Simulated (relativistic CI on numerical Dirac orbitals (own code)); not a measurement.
Sensitivity of the levels of Mt to α and to the nuclear radius

Calculated at this level of theory: Dirac-Coulomb-Breit CI, KLI orbitals optimised for each configuration, valence Slater integrals scaled by 0.85, P86 correlation energy added to each configuration, derivatives by finite differences, QED left out (own radial code, finite nucleus).

Configurations in the expansion (outside the closed core [Rn] 5f14): 6d⁷7s², 6d⁸7s, 6d⁹, 6d⁷7s7p, 6d⁶7s²7p, 6d⁷7s7d, 6d⁸7p, 6d⁶7s²8s. Levels of other configurations are missing.

With x = (α/α₀)² − 1 an excitation energy changes as ω = ω₀ + qx; K = 2q/ω₀ is the relative enhancement. Terms are leading LS components, so labels can repeat. The field-shift factor is F = δν/δ⟨r²⟩ for the transition from the lowest level.

Lowest level 6d⁷7s² ⁴F9/2.

```csv
Level,ω₀ (cm⁻¹),q (cm⁻¹),F (GHz/fm²)
6d⁷7s² ²P3/2,4322.4,3573,-24.7
6d⁷7s² ²D5/2,7837.5,4406,-17.4
6d⁷7s² ⁴F7/2,11353.0,5968,37.7
6d⁶7s²7p ⁴D°7/2,12825.9,-68850,153
6d⁶7s²7p ⁴P°3/2,15000.5,-60120,102
6d⁶7s²7p ⁴F°9/2,15592.9,-65040,150
6d⁷7s² ⁴F3/2,15848.8,7377,31.4
6d⁶7s²7p ⁴D°5/2,16345.8,-59610,108
6d⁷7s² ²G9/2,16678.7,7793,17.7
6d⁷7s² ²P1/2,17054.2,9061,15.8
6d⁷7s² ⁴P5/2,17863.2,5552,43.3
6d⁸7s ⁴F9/2,22133.1,91220,-561
6d⁶7s²7p ⁶D°5/2,22137.4,-62650,185
6d⁷7s² ²H11/2,22206.3,4172,44.8
6d⁷7s² ²G7/2,22292.4,9831,19.4
6d⁷7s7p ⁶D°9/2,23611.4,11760,-317
6d⁶7s²7p ⁴D°1/2,23889.2,-62270,156
6d⁶7s²7p ⁶D°1/2,24298.2,-52600,129
6d⁶7s²7p ⁶F°7/2,25067.3,-63040,182
6d⁷7s² ⁴F5/2,25448.6,43990,-181
6d⁶7s²7p ⁴D°3/2,26068.3,-58670,166
6d⁷7s² ²F5/2,27169.6,10790,2.35
6d⁸7s ⁴F7/2,27389.9,84720,-491
```

Correlation outside the listed configurations is missing or only estimated: errors of thousands of cm⁻¹ between configurations and terms are usual at this charge. Rates and lifetimes follow the computed energies and can be off by large factors. The fine structure of a lone outer electron comes out too small, for d and f at times inverted, and misplaced configurations move strength between like terms.

(1) Which transition from the lowest level has the largest |K|?

Results:

(1) 6d⁶7s²7p ⁴D°7/2 at 12825.9 cm⁻¹, K = -10.7.
